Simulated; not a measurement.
Consider the formal hydrolysis of a Ga–N bond: `[CH3][Ga]([CH3])[NH2]` + H₂O → `[CH3][Ga]([CH3])[OH]` + NH₃.

Gas-phase electronic energies from the program, PBE0-D4/def2-TZVP geometries. CCSD(T)/CBS is the MP2 limit (def2-TZVPP, def2-QZVPP) plus CCSD(T) − MP2 in def2-TZVPP, frozen cores. This one scheme is used for every species. DFT in def2-TZVPP. For Ga outer-core shells are correlated without core-valence functions, which leaves a few kJ/mol of doubt a bond. Scalar relativity is left out up to krypton. One conformer a species, not always the lowest.

```csv
species,RPA@PBE/def2-TZVPP energy (Eh)
`[CH3][Ga]([CH3])[NH2]`,-2059.44106
H₂O,-76.45633
`[CH3][Ga]([CH3])[OH]`,-2079.30816
NH₃,-56.59828
```

(1) Work out ΔE.

Largest T1 diagnostic among the species: 0.013.

Results:

(1) ΔE = (-2079.30816) + (-56.59828) − (-2059.44106) − (-76.45633) = -0.00905 Eh = -23.8 kJ/mol. CCSD(T)/CBS gives -18.9 kJ/mol.

In def2-TZVPP, CCSD(T) changes the Hartree–Fock value by +4.8 kJ/mol (the triples alone add −0.2 kJ/mol) and MP2 changes it by +5.4 kJ/mol. From BLYP to BHLYP (50 % exact exchange), in def2-TZVPP and without D4, ΔE moves by +5.0 kJ/mol. Leaving LDA and LC-ωPBE aside and taking each functional with its dispersion term where it has one, the values, not all of them listed here, spread over 8.5 kJ/mol, from B97M-V to PBE0-D4. LDA lies +6.8 kJ/mol from PBE without D4.

Wall-clock times of runs on species here (3 to 12 atoms): LC-wPBE/def2-TZVPP single point, 0.75 s on 2 threads; CCSD(T)/def2-TZVPP single point (4 runs), 0.3 s to 3.8 min each on 2 to 4 threads. The processor was AMD EPYC 7R13 (where recorded). Some hosts were shared with other jobs. The program was a development build.
